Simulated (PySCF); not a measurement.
# How well do the runs reproduce experiment for CBr3F?

**Experimental background.**

Wang, Chong, Molecules 2025, 30, 2887 (The role of exchange energy in modeling core-electron binding energies of strongly polar bonds) lists, for the gas: C 1s binding energy of C2 296.28 eV.

Thomas, Saethre, Boerve, Bozek, Huttula, Kukk, J. Phys. Chem. A 2004, 108, 4983 (carbon 1s photoelectron spectroscopy of halomethanes) lists, for the gas: C 1s binding energy of C2 296.276 eV.

How close the calculation comes is told at the end.

Compound: CBr₃F.
Atom-mapped SMILES: `[F:1][C:2]([Br:3])([Br:4])[Br:5]`

Cartesian coordinates in Å at the PBE0-D3(BJ)/def2-SVP level; atoms count from 1:
```xyz
5
CBr3F angstrom
F      0.2822    0.9714    0.9804
C      0.0343    0.0509    0.0605
Br     1.7212   -0.6447   -0.5843
Br    -0.9508    0.8744   -1.3877
Br    -1.0120   -1.3624    0.8690
```

The PySCF runs (gas phase, on this PBE0-D3(BJ)/def2-SVP geometry; non-relativistic but for the core-level run):

```csv
level,job,basis functions,wall time
"delta-SCF UKS SCAN, pcX-2 on the ionised atom, pcseg-1 elsewhere, spin-free X2C","ΔSCF core ionisation, 2 holes",140,11 s
```

Hardware: one thread, Arm Neoverse V1 (aarch64), no GPU, shared host.

**Comparison with experiment**

**Core binding energies.** Delta-SCF UKS SCAN, pcX-2 on the ionised atom, pcseg-1 elsewhere, spin-free X2C in PySCF 2.14.0.

| level and atom | computed (eV) | measured (eV) | computed − measured (eV) |
| --- | --- | --- | --- |
| C 1s, C2 | 296.62 | 296.28 and 296.276 | +0.34 |

Sources, in the order of the opening: Wang, Chong, Molecules 2025, 30, 2887 (The role of exchange energy in modeling core-electron binding energies of strongly polar bonds); Thomas, Saethre, Boerve, Bozek, Huttula, Kukk, J. Phys. Chem. A 2004, 108, 4983 (carbon 1s photoelectron spectroscopy of halomethanes). The computed values are vertical, without vibrational structure; measured positions hang on the energy calibration. 

The geometry is computed, not the measured one. Where a level misses, the cause wasn't examined.
